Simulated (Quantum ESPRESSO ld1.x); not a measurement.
Input file for ld1.x (Quantum ESPRESSO 7.5):

```
 &input
    atom='Am',
    iswitch=1,
    rel=1,
    lsd=1,
    dft='SLA-VWN',
    config='[Ar] 3d4',
    verbosity='high',
    prefix='ld1',
    max_out_wfc=37,
    file_charge='ld1.rho',
 /
```

Command: `OMP_NUM_THREADS=1 ld1.x < ld1.in > ld1.out`

Output (excerpt):

```
     Program LD1 v.7.5 starts

     --------------------------- All-electron run ----------------------------

     scalar relativistic calculation

     atomic number is 95.00
     dft =SLA-VWN   lsd =1 sic =0 latt =0  beta=0.20 tr2=1.0E-14
     Exchange-correlation= SLA-VWN
                           (   1   2   0   0   0   0   0)
     mesh =2145 r(mesh) =  99.29777 a.u. xmin = -8.00 dx = 0.00800
     1 Ry =  13.60569312 eV, c = 137.03599908

     n l     nl                  e(Ry)          e(Ha)          e(eV)
     1 0     1S 1( 1.00)   -9660.047498532   -4830.023749266-131431.6418186
     2 0     2S 1( 1.00)   -2168.531428764   -1084.265714382 -29504.3731473
     2 1     2P 1( 3.00)   -1855.754480285    -927.877240142 -25248.8259704
     3 0     3S 1( 1.00)    -825.893169559    -412.946584780 -11236.8490174
     3 1     3P 1( 3.00)    -737.310973060    -368.655486530 -10031.6268357
     3 2     3D 1( 4.00)    -674.455306827    -337.227653414  -9176.4319299
     1 0     1S 2( 1.00)   -9659.983998943   -4829.991999472-131430.7778627
     2 0     2S 2( 1.00)   -2166.597295405   -1083.298647702 -29478.0579224
     2 1     2P 2( 3.00)   -1854.044360468    -927.022180234 -25225.5586049
     3 0     3S 2( 1.00)    -823.461820097    -411.730910049 -11203.7688227
     3 1     3P 2( 3.00)    -734.970894728    -367.485447364  -9999.7884480
     3 2     3D 2( 0.00)    -671.572234757    -335.786117379  -9137.2057360

     final scf error:  5.2E-16 reached in  19 iterations

     Etot =  -48716.233465 Ry,  -24358.116733 Ha, -662818.122636 eV
     Total magnetization:    4.00 Bohr mag.

     Ekin =   60223.668637 Ry,   30111.834318 Ha,  819384.754212 eV
     Encl = -113751.831109 Ry,  -56875.915555 Ha,-1547672.506254 eV
     Eh   =    5343.101241 Ry,    2671.550621 Ha,   72696.595810 eV
     Exc  =    -531.172233 Ry,    -265.586117 Ha,   -7226.966404 eV
```

Run on one thread of a shared host, so times are rough (Intel(R) Xeon(R) Processor @ 2.60GHz): 0.68 s of CPU time, 0.87 s wall, 19 iterations on 2145 mesh points.
